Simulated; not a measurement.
# Molecular dynamics of AlBH₅NO

The input (input.yaml):

```yaml
crystal:
  periodic: [false, false, false]
  atoms:
    - { symbol: B, position_ang: [-0.943249, 0.817101, -1.410574] }
    - { symbol: Al, position_ang: [-0.079889, -0.018432, 0.332466] }
    - { symbol: "N", position_ang: [1.384149, -1.011664, 0.05402] }
    - { symbol: O, position_ang: [-0.719513, 0.486303, 1.849659] }
    - { symbol: H, position_ang: [-1.406081, 0.269056, -2.376866] }
    - { symbol: H, position_ang: [-1.001367, 2.004845, -1.60245] }
    - { symbol: H, position_ang: [2.104854, -1.287988, 0.722371] }
    - { symbol: H, position_ang: [1.586846, -1.375495, -0.861862] }
    - { symbol: H, position_ang: [-0.663564, 0.408952, 2.811187] }
basis:
  gaussian: { orbitals: "6-31G" }
hamiltonian:
  xc: b3lyp
md:
  timestep: 4.0
  n_steps: 120
  ensemble: nvt_langevin
  temperature: 1000.0
  initial_velocities: maxwell_boltzmann
  seed: 548251
  friction: 0.05
scf:
  lower_state_search: "off"
```

Run as:

```bash
$ dft run input.yaml --threads 1 --pin off --max-ram 2048MiB --backend cpu --events-out ev --progress --plain --runs-dir out
```

It goes on from the last frame of an earlier run, with new velocities.

Output, in part (one step line in 2, the closing report, with atoms numbered from 0):

```
md step     0: t =     0.00 fs  T =   888.9 K  F+E_penalty+E_count = -10891.44372093 eV  E_kin = 1.034080 eV  (14 SCF iters)
md step     2: t =     8.00 fs  T = 36578.1 K  F+E_penalty+E_count = -10881.09049977 eV  E_kin = 42.552780 eV  (25 SCF iters)
md step     4: t =    16.00 fs  T = 474514.8 K  F+E_penalty+E_count = -10844.39888070 eV  E_kin = 552.021988 eV  (49 SCF iters)
md step     6: t =    24.00 fs  T = 728119.8 K  F+E_penalty+E_count = -10867.02619026 eV  E_kin = 847.050892 eV  (97 SCF iters)
md step     8: t =    32.00 fs  T = 334988.5 K  F+E_penalty+E_count = -10861.59346143 eV  E_kin = 389.705481 eV  (136 SCF iters)
md step    10: t =    40.00 fs  T = 148237.4 K  F+E_penalty+E_count = -10859.98040019 eV  E_kin = 172.450472 eV  (96 SCF iters)
md step    12: t =    48.00 fs  T = 70361.7 K  F+E_penalty+E_count = -10859.29464891 eV  E_kin = 81.854625 eV  (95 SCF iters)
md step    14: t =    56.00 fs  T = 31618.0 K  F+E_penalty+E_count = -10860.92070195 eV  E_kin = 36.782519 eV  (118 SCF iters)
md step    16: t =    64.00 fs  T = 810204.1 K  F+E_penalty+E_count = -10855.30144362 eV  E_kin = 942.542847 eV  (220 SCF iters)
md step    18: t =    72.00 fs  T = 359352.5 K  F+E_penalty+E_count = -10854.73451945 eV  E_kin = 418.049104 eV  (219 SCF iters)
md step    20: t =    80.00 fs  T = 176279.0 K  F+E_penalty+E_count = -10852.24930995 eV  E_kin = 205.072423 eV  (118 SCF iters)
md step    22: t =    88.00 fs  T = 95703.2 K  F+E_penalty+E_count = -10849.47127267 eV  E_kin = 111.335397 eV  (192 SCF iters)
md step    24: t =    96.00 fs  T = 43547.5 K  F+E_penalty+E_count = -10847.92299673 eV  E_kin = 50.660539 eV  (280 SCF iters)
md step    26: t =   104.00 fs  T = 18938.8 K  F+E_penalty+E_count = -10847.84840770 eV  E_kin = 22.032211 eV  (188 SCF iters)
md step    28: t =   112.00 fs  T =  9065.0 K  F+E_penalty+E_count = -10847.83790623 eV  E_kin = 10.545687 eV  (132 SCF iters)
md step    30: t =   120.00 fs  T =  4662.5 K  F+E_penalty+E_count = -10847.84136880 eV  E_kin = 5.424112 eV  (118 SCF iters)
md step    32: t =   128.00 fs  T =  2437.0 K  F+E_penalty+E_count = -10847.84550779 eV  E_kin = 2.835083 eV  (121 SCF iters)
md step    34: t =   136.00 fs  T =  1681.3 K  F+E_penalty+E_count = -10847.90156224 eV  E_kin = 1.955904 eV  (135 SCF iters)
md step    36: t =   144.00 fs  T =  1649.3 K  F+E_penalty+E_count = -10847.95710381 eV  E_kin = 1.918704 eV  (130 SCF iters)
md step    38: t =   152.00 fs  T =  1269.7 K  F+E_penalty+E_count = -10847.99673929 eV  E_kin = 1.477112 eV  (122 SCF iters)
md step    40: t =   160.00 fs  T =  1231.4 K  F+E_penalty+E_count = -10848.02356257 eV  E_kin = 1.432505 eV  (118 SCF iters)
md step    42: t =   168.00 fs  T =   804.8 K  F+E_penalty+E_count = -10848.05336478 eV  E_kin = 0.936234 eV  (134 SCF iters)
md step    44: t =   176.00 fs  T =   625.5 K  F+E_penalty+E_count = -10848.11567469 eV  E_kin = 0.727698 eV  (150 SCF iters)
md step    46: t =   184.00 fs  T =   807.0 K  F+E_penalty+E_count = -10848.19796956 eV  E_kin = 0.938801 eV  (159 SCF iters)
md step    48: t =   192.00 fs  T =   923.7 K  F+E_penalty+E_count = -10848.27331019 eV  E_kin = 1.074593 eV  (139 SCF iters)
md step    50: t =   200.00 fs  T =  1326.8 K  F+E_penalty+E_count = -10848.43975630 eV  E_kin = 1.543542 eV  (150 SCF iters)
md step    52: t =   208.00 fs  T =  1420.3 K  F+E_penalty+E_count = -10848.73416477 eV  E_kin = 1.652300 eV  (146 SCF iters)
md step    54: t =   216.00 fs  T =  1123.9 K  F+E_penalty+E_count = -10849.15772199 eV  E_kin = 1.307463 eV  (153 SCF iters)
md step    56: t =   224.00 fs  T =   998.3 K  F+E_penalty+E_count = -10849.59314759 eV  E_kin = 1.161390 eV  (131 SCF iters)
md step    58: t =   232.00 fs  T =  1601.8 K  F+E_penalty+E_count = -10850.28518025 eV  E_kin = 1.863437 eV  (160 SCF iters)
md step    60: t =   240.00 fs  T =  1894.7 K  F+E_penalty+E_count = -10851.34914195 eV  E_kin = 2.204151 eV  (208 SCF iters)
md step    62: t =   248.00 fs  T =  2694.0 K  F+E_penalty+E_count = -10852.87025126 eV  E_kin = 3.134083 eV  (156 SCF iters)
md step    64: t =   256.00 fs  T =  1359.0 K  F+E_penalty+E_count = -10852.51414108 eV  E_kin = 1.580956 eV  (127 SCF iters)
md step    66: t =   264.00 fs  T =  1369.2 K  F+E_penalty+E_count = -10853.22227079 eV  E_kin = 1.592850 eV  (232 SCF iters)
md step    68: t =   272.00 fs  T =   791.2 K  F+E_penalty+E_count = -10852.83076119 eV  E_kin = 0.920485 eV  (147 SCF iters)
md step    70: t =   280.00 fs  T =   938.5 K  F+E_penalty+E_count = -10852.81399024 eV  E_kin = 1.091736 eV  (314 SCF iters)
md step    72: t =   288.00 fs  T =  1249.3 K  F+E_penalty+E_count = -10853.23876480 eV  E_kin = 1.453394 eV  (142 SCF iters)
md step    74: t =   296.00 fs  T =   703.6 K  F+E_penalty+E_count = -10852.83218963 eV  E_kin = 0.818474 eV  (138 SCF iters)
md step    76: t =   304.00 fs  T =   532.6 K  F+E_penalty+E_count = -10853.24450153 eV  E_kin = 0.619586 eV  (125 SCF iters)
md step    78: t =   312.00 fs  T =   552.4 K  F+E_penalty+E_count = -10853.23599104 eV  E_kin = 0.642600 eV  (92 SCF iters)
md step    80: t =   320.00 fs  T =   873.8 K  F+E_penalty+E_count = -10853.24892938 eV  E_kin = 1.016495 eV  (106 SCF iters)
md step    82: t =   328.00 fs  T =   883.0 K  F+E_penalty+E_count = -10853.25800595 eV  E_kin = 1.027200 eV  (84 SCF iters)
md step    84: t =   336.00 fs  T =  1125.4 K  F+E_penalty+E_count = -10853.26735969 eV  E_kin = 1.309250 eV  (80 SCF iters)
md step    86: t =   344.00 fs  T =  1068.6 K  F+E_penalty+E_count = -10853.26329435 eV  E_kin = 1.243096 eV  (128 SCF iters)
md step    88: t =   352.00 fs  T =   796.4 K  F+E_penalty+E_count = -10853.25700922 eV  E_kin = 0.926503 eV  (113 SCF iters)
md step    90: t =   360.00 fs  T =   662.6 K  F+E_penalty+E_count = -10853.25730926 eV  E_kin = 0.770863 eV  (110 SCF iters)
md step    92: t =   368.00 fs  T =   859.4 K  F+E_penalty+E_count = -10853.26615627 eV  E_kin = 0.999751 eV  (104 SCF iters)
md step    94: t =   376.00 fs  T =   960.6 K  F+E_penalty+E_count = -10853.22840050 eV  E_kin = 1.117482 eV  (112 SCF iters)
md step    96: t =   384.00 fs  T =  1309.9 K  F+E_penalty+E_count = -10853.26038653 eV  E_kin = 1.523846 eV  (124 SCF iters)
md step    98: t =   392.00 fs  T =  1367.6 K  F+E_penalty+E_count = -10853.31662200 eV  E_kin = 1.590968 eV  (122 SCF iters)
md step   100: t =   400.00 fs  T =   768.9 K  F+E_penalty+E_count = -10853.32160846 eV  E_kin = 0.894481 eV  (124 SCF iters)
md step   102: t =   408.00 fs  T =   911.3 K  F+E_penalty+E_count = -10853.35165824 eV  E_kin = 1.060198 eV  (116 SCF iters)
md step   104: t =   416.00 fs  T =  1151.7 K  F+E_penalty+E_count = -10853.30676524 eV  E_kin = 1.339796 eV  (98 SCF iters)
md step   106: t =   424.00 fs  T =  1021.4 K  F+E_penalty+E_count = -10853.34828524 eV  E_kin = 1.188194 eV  (117 SCF iters)
md step   108: t =   432.00 fs  T =   828.9 K  F+E_penalty+E_count = -10853.30700775 eV  E_kin = 0.964314 eV  (195 SCF iters)
md step   110: t =   440.00 fs  T =   691.6 K  F+E_penalty+E_count = -10853.31677977 eV  E_kin = 0.804546 eV  (128 SCF iters)
md step   112: t =   448.00 fs  T =   984.1 K  F+E_penalty+E_count = -10853.39878451 eV  E_kin = 1.144847 eV  (159 SCF iters)
md step   114: t =   456.00 fs  T =   893.5 K  F+E_penalty+E_count = -10853.31638225 eV  E_kin = 1.039418 eV  (168 SCF iters)
md step   116: t =   464.00 fs  T =  1025.6 K  F+E_penalty+E_count = -10853.43193657 eV  E_kin = 1.193129 eV  (79 SCF iters)
md step   118: t =   472.00 fs  T =   732.2 K  F+E_penalty+E_count = -10853.45103073 eV  E_kin = 0.851804 eV  (152 SCF iters)
md step   120: t =   480.00 fs  T =  1100.7 K  F+E_penalty+E_count = -10853.45847011 eV  E_kin = 1.280491 eV  (127 SCF iters)
Total energy: -10853.45940202 eV, -398.8572762851 hartree
Atom 0 at    -5.487489     0.964664     5.621052 Å, force     0.009308     0.014117    -0.027095 eV/Å
Atom 1 at    -0.938373     0.920222    -0.859936 Å, force    -0.649862     0.672504     0.180544 eV/Å
Atom 2 at     1.724960    -2.712402    -2.402920 Å, force    -0.200007     0.273271     0.119576 eV/Å
Atom 3 at    -2.068457     2.155404    -0.423841 Å, force     0.840429    -0.954332    -0.277956 eV/Å
Atom 4 at    -5.685496    10.172495    -2.920410 Å, force     0.000425    -0.005658     0.004842 eV/Å
Atom 5 at    37.014551    18.074429   -90.553676 Å, force     0.000010    -0.000017     0.000054 eV/Å
Atom 6 at    36.918531    -9.372355    20.936090 Å, force    -0.000545     0.000098    -0.000887 eV/Å
Atom 7 at    20.534502    -6.574482    -9.570744 Å, force     0.000270    -0.000005     0.000977 eV/Å
Atom 8 at    80.854652   -29.909773    61.135978 Å, force    -0.000028     0.000021    -0.000056 eV/Å
Dipole moment:    -7.452584     0.472572     2.833852 e Å
```

All steps were run. The temperature shot up to 1.1e+06 K, far beyond the bath's, so the integration failed: the time step of 4 fs is too long for the fastest motions that this run met, and the later frames carry no physical meaning.

Parted: B1–Al2 2.12 → 7.92 Å, B1–H5 1.20 → 12.56 Å, B1–H6 1.20 → 106.53 Å, Al2–N3 1.79 → 4.76 Å, N3–H7 1.02 → 42.75 Å, N3–H8 1.01 → 20.50 Å. It ends as AlO + B + H + H + H + H + H + N. Pairs count as bonded within 1.25 times the sum of covalent radii (0.12 Å more for H–H).

Last frame:

```xyz
9
Properties=species:S:1:pos:R:3
B -5.487 0.965 5.621
Al -0.938 0.920 -0.860
N 1.725 -2.712 -2.403
O -2.068 2.155 -0.424
H -5.686 10.172 -2.920
H 37.015 18.074 -90.554
H 36.919 -9.372 20.936
H 20.535 -6.574 -9.571
H 80.855 -29.910 61.136
```

The run took 5.2 min on 1 thread of Arm Neoverse V1, with other jobs on the host, peak memory 0.12 GiB.
